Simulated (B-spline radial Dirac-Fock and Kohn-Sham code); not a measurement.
## X-ray lines that fill the 3d3/2 vacancy in Pu

System: neutral plutonium, 1s2 2s2 2p6 3s2 3p6 3d10 4s2 4p6 4d10 4f14 5s2 5p6 5d10 5f6 6s2 6p6 7s2.

Input file task.json (cfg lists n, l and occupation; rrms is the nuclear radius in fm):

```json
{"items": [{
  "Z": 94,
  "q": 0,
  "cfg": [[1, 0, 2], [2, 0, 2], [2, 1, 6], [3, 0, 2], [3, 1, 6], [3, 2, 10], [4, 0, 2], [4, 1, 6], [4, 2, 10], [4, 3, 14], [5, 0, 2], [5, 1, 6], [5, 2, 10], [5, 3, 6], [6, 0, 2], [6, 1, 6], [7, 0, 2]],
  "A": 244,
  "rrms": 5.8948,
  "do": ["binding", "quiet", "decay"],
  "holes": ["K", "L1", "L2", "L3", "M1", "M2", "M3", "M4", "M5", "N1", "N2", "N3", "N4", "N5", "N6", "N7"]
}]}
```

Run with: `python xray_run.py task.json out`

The computed values come from an atomic code on a B-spline grid: one-electron (LDA, Dirac) transition rates at Dirac-Fock energies.

```tsv
line	multipole	energy (eV)	rate (s⁻¹)	share (%)
Mζ2 (M4-N2)	E1	2581.8	1.24e+13	3.91
M4-N3	E1	2843.4	1.06e+12	0.335
Mβ (M4-N6)	E1	3535.7	2.89e+14	91.0
M4-O2	E1	3687.4	2.93e+12	0.920
M4-O3	E1	3749.9	2.52e+11	0.0792
M4-P2	E1	3942.8	4.96e+11	0.156
M4-O6	E1	3971.9	1.13e+13	3.57
```

The listed lines hold 100.0 % of the radiative rate. The radiative width is 0.209 eV in the length form and 0.211 eV in the velocity form; the two differ because the transition energies are not eigenvalue differences of the potential that gave the orbitals.
